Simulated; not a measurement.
Input:

Input:
```yaml
crystal:
  periodic: [false, false, false]
  atoms:
    - {symbol: Al, position_ang: [-0.00000000, -0.00000000, -0.11592333]}
    - {symbol: H, position_ang: [0.00000000, 0.00000000, 1.50700331]}
basis:
  gaussian:
    orbitals: 6-31G
total_charge: 1
magnetization: {spin_polarized: true, initial_magnetization: 1}
correlation: {method: fci, electrons: outside_noble_gas}
```

Question: Predict the final energy.

Answer: -242.19468 Eh (FCI/6-31G). The basis has 15 functions.
